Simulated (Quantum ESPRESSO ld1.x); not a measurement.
The francium ion Fr49+, 38 electrons, occupied as [Kr] 4d2 (the NIST ground configuration). Calculated with ld1.x of Quantum ESPRESSO 7.5: non-relativistic Kohn-Sham, LDA (Slater exchange, VWN5 correlation), spin-unpolarised, spherical densities, point nucleus; relativity is left out, which matters for an element this heavy. Some entries of the table are withheld. Estimate them.

orbital  occ.  eigenvalue (eV)  <1/r> (bohr^-1)  r(max) (bohr)
1s          2       -91830.949            86.40          0.012
2s          2       -17768.036            20.45            (1)
2p          6       -17246.905            20.49          0.049
3s          2        -6130.797            8.142            (2)
3p          6        -5887.005            8.101          0.159
3d         10              (3)              (4)            (5)
4s          2        -2940.761            4.104          0.347
4p          6        -2830.633            4.057          0.342
4d          2              (6)            3.962          0.326
5s          0        -1722.668            2.451          0.608
5p          0        -1668.150            2.422          0.608

Answer. 
(1) 2s r(max) (bohr): 0.063
(2) 3s r(max) (bohr): 0.169
(3) 3d eigenvalue (eV): -5438.765
(4) 3d <1/r> (bohr^-1): 8.026
(5) 3d r(max) (bohr): 0.123
(6) 4d eigenvalue (eV): -2635.248

The run behind this took 1.4 s of wall time on one thread (processor not recorded).
